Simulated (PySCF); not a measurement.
**Correlation energy of Pd (palladium, neutral)**

[Kr] 4d9 5s1, high-spin 3D determinant (an excited configuration). Computed with PySCF 2.14 in aug-cc-pwCVDZ-PP with ECP28MDF (6s6p5d3f, 70 functions), with a scalar-relativistic core potential. Frozen: 4s2 4p6; 10 electrons correlated.

```
  level  correlation energy (mhartree)
   CCSD                        -295.78
    (T)                         -10.14
CCSD(T)                        -305.92
```

Diagnostics: T1 = 0.018, D1 = 0.0743, largest double amplitude 0.020.

Question: Is a single reference adequate?

Answer: Yes, within this model without spin-orbit coupling: T1 lies below 0.03 and no double amplitude reaches 0.07.
